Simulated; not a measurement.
Born–Oppenheimer molecular dynamics of BClF$_{2}$H$_{5}$NO (11 atoms, charge 0, multiplicity 1). It starts at the highest image of a converged band, a first-order saddle point between two minima.

Level of theory: RKS PBE0/def2-SVP.

| Quantity | Value |
| --- | --- |
| ensemble | NVE (velocity Verlet) |
| time step | 0.5 fs |
| steps asked | 200 |
| starting velocities drawn for | 100 K |
| seed | 11684 |

First frame:

```xyz
11
Properties=species:S:1:pos:R:3
B -0.617 -1.198 -0.057
Cl 1.700 -1.026 0.702
F -0.432 -2.294 -0.789
F -1.200 -1.315 1.136
H 0.286 1.199 -0.124
N -0.782 0.104 -0.732
H 1.565 0.433 0.591
O 1.086 1.621 0.357
H -0.647 0.043 -1.739
H -1.705 0.495 -0.550
H 0.746 1.937 1.204
```

(1) What does the run give?

(2) What happens to the structure?

(3) How do temperature and energy run in time?

## Answers

(1) All steps were run.

```yaml
steps_done: 200
time_covered: 100 fs
mean_temperature_over_the_second_half: 567 K
spread_of_the_potential_energy_over_the_second_half: 10.9 meV per atom
mean_potential_energy_of_the_second_half_above_the_start: -49.4 meV per atom
```

The conserved energy stayed within 0.36 meV per atom of its start (net change 0.12 meV per atom), so the integration is sound. The kinetic energy rose, since the run started high on the potential surface and went downhill. It ends in pieces (BClF2H3N + H2O), so much of that is their flight and rotation, not heat. A run of 0.1 ps of so small a system gives no equilibrium averages. The orbitals stay closed-shell, which can raise the energy where a bond breaks towards radicals; this wasn't checked here.

(2) Between its relaxed ends the band would form Cl2–H7, H5–O8 and break B1–Cl2, H5–N6, H7–O8. These pairs go: Cl2–H7 1.47 → 3.55 Å, H5–O8 1.02 → 2.15 Å, B1–Cl2 2.44 → 1.85 Å, H5–N6 1.65 → 1.13 Å, H7–O8 1.30 → 0.99 Å. In the last frame they stand as before the step (other bonds may differ from the relaxed reactants and products). It ends as BClF2H3N + H2O. Pairs count as bonded within 1.25 times the sum of covalent radii (0.12 Å more for H–H). Another seed would give other details.

(3) 
```json
{"time (fs)": "0.0", "T (K)": "100", "potential energy less start (eV)": "0.000", "conserved less start (meV/atom)": "0.00"}
{"time (fs)": "5.0", "T (K)": "79", "potential energy less start (eV)": "0.024", "conserved less start (meV/atom)": "0.02"}
{"time (fs)": "10.0", "T (K)": "59", "potential energy less start (eV)": "0.049", "conserved less start (meV/atom)": "0.06"}
{"time (fs)": "15.0", "T (K)": "61", "potential energy less start (eV)": "0.046", "conserved less start (meV/atom)": "0.07"}
{"time (fs)": "20.0", "T (K)": "109", "potential energy less start (eV)": "-0.009", "conserved less start (meV/atom)": "0.06"}
{"time (fs)": "25.0", "T (K)": "261", "potential energy less start (eV)": "-0.187", "conserved less start (meV/atom)": "0.04"}
{"time (fs)": "30.0", "T (K)": "303", "potential energy less start (eV)": "-0.234", "conserved less start (meV/atom)": "0.13"}
{"time (fs)": "35.0", "T (K)": "458", "potential energy less start (eV)": "-0.416", "conserved less start (meV/atom)": "0.02"}
{"time (fs)": "40.0", "T (K)": "683", "potential energy less start (eV)": "-0.680", "conserved less start (meV/atom)": "-0.14"}
{"time (fs)": "45.0", "T (K)": "774", "potential energy less start (eV)": "-0.787", "conserved less start (meV/atom)": "-0.24"}
{"time (fs)": "50.0", "T (K)": "692", "potential energy less start (eV)": "-0.688", "conserved less start (meV/atom)": "0.06"}
{"time (fs)": "55.0", "T (K)": "597", "potential energy less start (eV)": "-0.577", "conserved less start (meV/atom)": "0.13"}
{"time (fs)": "60.0", "T (K)": "493", "potential energy less start (eV)": "-0.456", "conserved less start (meV/atom)": "0.11"}
{"time (fs)": "65.0", "T (K)": "554", "potential energy less start (eV)": "-0.525", "conserved less start (meV/atom)": "0.25"}
{"time (fs)": "70.0", "T (K)": "514", "potential energy less start (eV)": "-0.480", "conserved less start (meV/atom)": "0.12"}
{"time (fs)": "75.0", "T (K)": "484", "potential energy less start (eV)": "-0.445", "conserved less start (meV/atom)": "0.14"}
{"time (fs)": "80.0", "T (K)": "419", "potential energy less start (eV)": "-0.370", "conserved less start (meV/atom)": "0.07"}
{"time (fs)": "85.0", "T (K)": "437", "potential energy less start (eV)": "-0.392", "conserved less start (meV/atom)": "0.00"}
{"time (fs)": "90.0", "T (K)": "417", "potential energy less start (eV)": "-0.368", "conserved less start (meV/atom)": "0.10"}
{"time (fs)": "95.0", "T (K)": "537", "potential energy less start (eV)": "-0.508", "conserved less start (meV/atom)": "0.01"}
{"time (fs)": "100.0", "T (K)": "492", "potential energy less start (eV)": "-0.454", "conserved less start (meV/atom)": "0.12"}
```

Time of the run: 6.5 min on 2 threads of AMD EPYC 9R14 (Zen 4), on a shared host, peak memory 0.28 GiB.
